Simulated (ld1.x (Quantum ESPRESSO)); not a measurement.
## Logarithmic derivatives: erbium, ultrasoft

ld1.x (Quantum ESPRESSO) 7.5 input, shortened:

```
&input
   title='Er', zed=68., rel=0, dft='PZ', iswitch=3,
   config='[Xe] 4f11 5d1 6s1.75 6p0.25'
 /
 &inputp
   pseudotype=3, tm=.true., lloc=-1, rcloc=2.30,
   nlcc=.true.,
   which_augfun='PSQ', rmatch_augfun_nc=.true.
 /
6
5S  1  0   2.00   0.00  2.20  2.55  0.0
6S  2  0   1.75   0.00  2.20  2.55  0.0
5P  2  1   6.00   0.00  2.15  2.40  0.0
6P  3  1   0.25   0.00  2.15  2.40  0.0
5D  3  2   1.00   0.00  2.25  3.05  0.0
5D  3  2   0.00   0.30  2.25  3.05  0.0
 &test
   configts(1)='5s2 5p6 5d1 6s1.75 6p0.25'
 /
```

The phase is arctan(r·u′/u) with u = r·R(r), unwrapped; energies in Ry, scanned from -6 to 5 Ry. A pole is an energy at which the radial function vanishes at the test radius. The pseudo phase is shifted by a multiple of π to meet the all-electron one at the reference energy, and phase errors are pseudo minus all-electron; the curves can meet again beyond the range given. Levels narrower than the energy grid can be missing from the lists of poles.

```tsv
channel	radius (bohr)	reference energy (Ry)	poles, all-electron	poles, pseudo	unbroken range about the reference energy with phases within 0.05 rad	phase error 1 Ry above the reference energy (rad)
s	3.32	-0.31	-3.52, 1.37	-3.52, 1.39	below 3.4	+0.001
p	3.32	-0.12	-2.09, 2.23	-2.09, 1.03	below 0.0	-0.302
d	3.32	-0.25	0.13, 4.04	0.13, 0.93	below 0.8	-0.045
```

The ghost test of this file was not conclusive. Its overlap operator is not positive definite in a basis up to 400 Ry (lowest eigenvalue p -1574.50), so the file is unfit for use: the generalised eigenproblem breaks down once the basis is large enough, and its test numbers describe a broken file.

Phases in the d channel:

| E (Ry) | all-electron | pseudo |
| --- | --- | --- |
| -6.00 | 1.446 | 1.445 |
| -5.74 | 1.443 | 1.442 |
| -5.48 | 1.440 | 1.439 |
| -5.22 | 1.437 | 1.435 |
| -4.96 | 1.433 | 1.432 |
| -4.70 | 1.429 | 1.427 |
| -4.44 | 1.425 | 1.423 |
| -4.18 | 1.420 | 1.418 |
| -3.92 | 1.415 | 1.413 |
| -3.66 | 1.409 | 1.407 |
| -3.40 | 1.403 | 1.400 |
| -3.14 | 1.395 | 1.393 |
| -2.88 | 1.387 | 1.384 |
| -2.62 | 1.377 | 1.374 |
| -2.36 | 1.365 | 1.362 |
| -2.10 | 1.351 | 1.347 |
| -1.84 | 1.333 | 1.329 |
| -1.58 | 1.309 | 1.304 |
| -1.32 | 1.275 | 1.270 |
| -1.06 | 1.221 | 1.216 |
| -0.80 | 1.117 | 1.113 |
| -0.54 | 0.810 | 0.805 |
| -0.28 | -0.695 | -0.695 |
| -0.02 | -1.448 | -1.449 |
| 0.24 | -1.630 | -1.630 |
| 0.50 | -1.729 | -1.731 |
| 0.76 | -1.816 | -1.865 |
| 1.02 | -1.921 | -4.881 |
| 1.28 | -2.091 | -5.011 |
| 1.54 | -2.451 | -5.120 |
| 1.80 | -3.260 | -5.271 |
| 2.06 | -4.002 | -5.520 |
| 2.32 | -4.315 | -5.957 |
| 2.58 | -4.461 | -6.556 |
| 2.84 | -4.545 | -7.022 |
| 3.10 | -4.600 | -7.287 |
| 3.36 | -4.640 | -7.438 |
| 3.62 | -4.672 | -7.532 |
| 3.88 | -4.698 | -7.596 |
| 4.14 | -4.721 | -7.642 |
| 4.40 | -4.743 | -7.677 |
| 4.66 | -4.765 | -7.704 |
| 4.92 | -4.787 | -7.726 |

The calculation behind this needed 1.8 s (wall time) on one thread (processor not recorded).
